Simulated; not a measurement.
## Reading a saddle point

A first-order saddle point of C$_{2}$H$_{7}$AlS, singlet, PBE0-D4/def2-TZVP, with one imaginary mode of 1352i cm⁻¹:

| atom | x (Å) | y (Å) | z (Å) |
| --- | --- | --- | --- |
| Al1 | -1.0220 | 1.1674 | 0.6665 |
| C2 | 0.6974 | 0.0798 | 0.1169 |
| C3 | 0.1374 | -1.2383 | -0.4122 |
| S4 | -0.8956 | 2.6080 | -0.8182 |
| H5 | 0.2231 | 1.2765 | -0.5238 |
| H6 | -1.7447 | 0.5001 | 1.8949 |
| H7 | 1.6094 | 0.3550 | -0.4238 |
| H8 | 1.0315 | 0.0059 | 1.1638 |
| H9 | -0.1858 | -1.1288 | -1.4500 |
| H10 | -0.7284 | -1.5842 | 0.1632 |
| H11 | 0.8777 | -2.0415 | -0.3772 |

Basis: def2-TZVPP and def2-QZVPP; cores frozen in the correlated methods. Extrapolation: Hartree–Fock as exp(−7.88 √X), correlation as X^−2.97.

(1) Which contacts change along the imaginary mode, and what lies on either side? (Judge from chemistry; the calculation decides.)

(2) Which side is lower, and how far does the saddle lie above each? (Judge from chemistry; the value comes from the calculation.)

The T1 diagnostic stays at or below 0.017.

## Answers

(1) The calculation gives: The step is C₂H₇AlS ([CH3][CH2][AlH][SH]) → AlHS ([AlH][S]) + C₂H₆ (CC), with the molecules in contact on both sides. Shortening one way: C2–H5; lengthening the same way: Al1–C2, S4–H5.
```csv
pair,one side (Å),saddle (Å),other side (Å)
C2–H5,3.28,1.44,1.10
Al1–C2,1.96,2.11,3.02
S4–H5,1.34,1.76,3.27
```

(2) The calculation gives: The side with Al1–C2, S4–H5 short is lower by 17.98 kcal/mol; the saddle lies 44.43 kcal/mol above it and 26.45 kcal/mol above the other (CCSD(T) at an estimated basis limit (MP2 extrapolated from triple and quadruple zeta, plus CCSD(T) − MP2 in triple zeta); electronic energies).

Labels in which every atom is bracketed show which atoms are joined, not bond orders.

For scale, one of the runs: CCSD(T)/def2-TZVPP, 244 basis functions, launched by `dft run in.yaml --threads 4 --pin off --events-out ev --progress --plain --max-ram 9574MiB`. The run took 98 s on 4 CPU threads of an Intel Xeon (shared host), with 4.5 GiB of host memory at its peak.
